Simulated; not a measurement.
Question: Po III, configuration [Hg] 6p2. Method: scalar-relativistic Kohn-Sham, SCAN, spin-polarised, spherical densities, finite nucleus; open shells are filled with parallel spins first (spin-orbit coupling, left out, can overturn this in heavy ions); meta-GGA in the generalised Kohn-Sham scheme; Fermi nuclear charge, rms radius 5.5628 fm; computed with a radial shooting solver on a logarithmic mesh with Libxc functionals. Some entries of the table are withheld. Estimate them.

| orbital | occ. | eigenvalue (hartree) | r(max) (bohr) | <r> (bohr) |
|---|---|---|---|---|
| 1s up | 1 | -3430.103 | 0.009479 | 0.01554 |
| 1s down | 1 | -3430.101 | 0.009479 | 0.01554 |
| 2s up | 1 | -620.8011 | 0.05521 | 0.06536 |
| 2s down | 1 | -620.8003 | 0.05521 | 0.06536 |
| 2p up | 3 | -529.6526 | 0.04622 | 0.05967 |
| 2p down | 3 | -529.6514 | 0.04622 | 0.05967 |
| 3s up | 1 | -151.6987 | 0.1556 | 0.1686 |
| 3s down | 1 | -151.6977 | 0.1556 | 0.1686 |
| 3p up | 3 | -125.6143 | 0.1563 | 0.1710 |
| 3p down | 3 | -125.6131 | 0.1563 | 0.1710 |
| 3d up | 5 | -99.72258 | 0.1277 | 0.1552 |
| 3d down | 5 | -99.72127 | 0.1277 | 0.1552 |
| 4s up | 1 | -36.06218 | 0.3496 | 0.3699 |
| 4s down | 1 | -36.06088 | 0.3496 | 0.3699 |
| 4p up | 3 | -27.47999 | 0.3694 | 0.3950 |
| 4p down | 3 | -27.47879 | 0.3694 | 0.3950 |
| 4d up | 5 | -17.74674 | 0.3748 | 0.4142 |
| 4d down | 5 | -17.74502 | 0.3748 | 0.4142 |
| 4f up | 7 | -7.10518 | 0.3351 | 0.4291 |
| 4f down | 7 | -7.10245 | 0.3351 | 0.4290 |
| 5s down | 1 | -7.10063 | 0.7533 | 0.8117 |
| 5s up | 1 | -7.10054 | 0.7533 | 0.8107 |
| 5p down | 3 | (1) | (2) | 0.9206 |
| 5p up | 3 | (3) | (4) | 0.9204 |
| 5d up | 5 | -1.91939 | 0.9924 | 1.171 |
| 5d down | 5 | -1.91143 | 0.9924 | 1.163 |
| 6s up | 1 | -1.29406 | 1.770 | 2.000 |
| 6s down | 1 | -1.23145 | 1.754 | 1.959 |
| 6p up | 2 | -0.81887 | 2.182 | 2.453 |

Answer: 
(1) 5p down eigenvalue (hartree): -4.66492
(2) 5p down r(max) (bohr): 0.8409
(3) 5p up eigenvalue (hartree): -4.66212
(4) 5p up r(max) (bohr): 0.8400

The calculation behind this took 0.39 s of wall time on one thread (processor not recorded).
